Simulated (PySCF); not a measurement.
Predicted microwave data (CAM-B3LYP/def2-SVPD in PySCF (dipole) on a GFN2-xTB geometry, gas phase) for one isomer of C6H7OP:

| Item | Value |
| --- | --- |
| Rotational constants | A = 4379, B = 1224, C = 962.2 MHz |
| Dipole components | \|μa\| = 0.56 D, \|μb\| = 0.92 D, \|μc\| = 0.00 D |
| Inertial defect | -3.13 u·Å² |
| κ | -0.85 |

**Question.** Which candidate fits, each taken in the one conformer that was computed?
A. `[CH2:1]=[CH:2][c:3]1[cH:4][o:5][c:6]([CH3:7])[p:8]1` with C1–C2–C3–C4 180°
B. `[CH3:1][O:2][c:3]1[cH:4][cH:5][cH:6][cH:7][p:8]1` with C1–O2–C3–C4 180°
C. `[CH:1]#[C:2][CH2:3][P:4]=[C:5]=[CH:6][O:7][CH3:8]` with C2–C3–P4–C5 89°, C5–C6–O7–C8 -174°

**Answer.** A. It is C=Cc1coc(C)p1, an asymmetric top, point group Cs. The candidates at the same level (rigid rotor, commonest isotopes):

```tsv
SMILES	A (MHz)	B (MHz)	C (MHz)	μa (D)	μb (D)	μc (D)	Δ (u·Å²)	point group	rotor
COc1ccccp1	3532	1477	1048	0.11	0.25	0.00	-3.19	Cs	asymmetric top
C#CCP=C=COC	3630	700.4	631.0	1.74	1.59	0.01	-59.86	C1	near-prolate asymmetric top
C=Cc1coc(C)p1	4379	1224	962.2	0.56	0.92	0.00	-3.13	Cs	asymmetric top
```

`COc1ccccp1` has B 21 % too high; `C#CCP=C=COC` has B 43 % too low. In the right answer the mirror of this Cs structure is the ab plane, so μc vanishes by symmetry. No structure here is proved a minimum.

Cost: 3 timed runs behind this (TDDFT CAM-B3LYP/def2-SVPD; inputs of 15 atoms) took 46 to 84 s of wall time each, on one thread of Arm Neoverse V1 (where recorded). Some hosts were shared with other jobs, which can slow a run.
